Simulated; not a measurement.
Gas-phase electronic energies from the program, PBE0-D4/def2-TZVP geometries. CCSD(T)/CBS is the MP2 limit (def2-TZVPP, def2-QZVPP) plus CCSD(T) − MP2 in def2-TZVPP, frozen cores. DFT in def2-TZVPP. B3LYP here is the variant with VWN-RPA as its local correlation; programs differ in this. For Se outer-core shells are correlated without core-valence functions, which leaves a few kJ/mol of doubt a bond. Scalar relativity is left out up to krypton. Each species was taken in one conformer, which may not be the lowest.

Consider the formal exchange of groups at a B–C bond: `BC(C)[SeH]` + `C[CH2][ZnH]` → `BC[CH2][ZnH]` + `CC[SeH]`.

Question: Is it downhill or uphill in electronic energy at CCSD(T)/CBS, and by how much? (An estimate is asked.)

Answer: Computed: Nearly level: ΔE = -0.2 kcal/mol.

Question: What do these levels give: PBE-D4, PBE0-D4, B3LYP-D4, MP2/def2-TZVPP, CCSD/def2-TZVPP, HF/CBS(def2)? (An estimate is asked.)

Answer: the program gave: PBE-D4 -0.7, PBE0-D4 -0.7, B3LYP-D4 -0.4, MP2/def2-TZVPP 0.0, CCSD/def2-TZVPP -0.4, HF/CBS(def2) -0.6 kcal/mol.

Largest T1 diagnostic among the species: 0.014.

Wall-clock times of runs on species here (9 to 11 atoms): PBE-D4/def2-TZVPP single point (4 runs), 1.8 to 3.4 s each; CCSD(T)/def2-TZVPP single point (2 runs), 1.9 to 2.2 min each. They ran on 2 to 4 threads of AMD EPYC 7B13 or Arm Neoverse V2 (where recorded). Some hosts were shared, so the times are rough. The program was a development build.
